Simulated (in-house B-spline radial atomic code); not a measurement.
Orbital energies and mean radii along the 84-electron series, configuration [Xe] 4f14 5d10 5f4 6s2. The effective charge is n√(-2ε), a non-relativistic measure. Computed with a B-spline radial code for spherical atoms: Dirac-Hartree-Fock, average of the configuration, finite nuclei.

For ions that NIST doesn't list, the configuration is carried over from the isoelectronic series.

```csv
ion,Z,energy of 5d3/2 (Eh),mean radius of 5d3/2 (bohr),energy of 5p3/2 (Eh),mean radius of 5p3/2 (bohr),energy of 5d5/2 (Eh),mean radius of 5d5/2 (bohr),effective charge of 5d3/2
Hs24+,108,-29.809,0.5864,-35.744,0.56194,-28.79,0.6068,38.606
Mt25+,109,-31.582,0.5751,-37.659,0.55236,-30.498,0.59532,39.738
Ds26+,110,-33.4,0.56423,-39.621,0.5431,-32.247,0.5843,40.866
Rg27+,111,-35.263,0.55377,-41.628,0.53414,-34.038,0.5737,41.99
Cn28+,112,?,?,?,?,?,?,?
Fl30+,114,?,?,?,?,?,?,?
Mc31+,115,-43.164,0.51559,-50.111,0.50102,-41.621,0.53508,46.456
Lv32+,116,?,?,?,?,?,?,?
Ts33+,117,-47.384,0.49842,-54.625,0.48593,-45.662,0.51774,48.674
Og34+,118,-49.561,0.49026,-56.95,0.4787,-47.744,0.50951,49.78
```

**Question.** Fill in the row of Cn28+.

**Answer.** energy of 5d3/2 (Eh): -37.171; mean radius of 5d3/2 (bohr): 0.5437; energy of 5p3/2 (Eh): -43.68; mean radius of 5p3/2 (bohr): 0.52547; energy of 5d5/2 (Eh): -35.871; mean radius of 5d5/2 (bohr): 0.5635; effective charge of 5d3/2: 43.111.

**Question.** Fill in the row of Fl30+.

**Answer.** energy of 5d3/2 (Eh): -41.121; mean radius of 5d3/2 (bohr): 0.52463; energy of 5p3/2 (Eh): -47.922; mean radius of 5p3/2 (bohr): 0.50892; energy of 5d5/2 (Eh): -39.663; mean radius of 5d5/2 (bohr): 0.54421; effective charge of 5d3/2: 45.344.

**Question.** Fill in the row of Lv32+.

**Answer.** energy of 5d3/2 (Eh): -45.251; mean radius of 5d3/2 (bohr): 0.50686; energy of 5p3/2 (Eh): -52.345; mean radius of 5p3/2 (bohr): 0.49336; energy of 5d5/2 (Eh): -43.621; mean radius of 5d5/2 (bohr): 0.52626; effective charge of 5d3/2: 47.567.

**Question.** How does the screening of 5d3/2 change?

**Answer.** Z less the effective charge goes from 69.39 at Z = 108 to 68.22 at Z = 118.

Run times: 10 timed runs behind this took 0.81 to 2.4 s of wall time each (median 1.4 s), on one thread (processor not recorded).
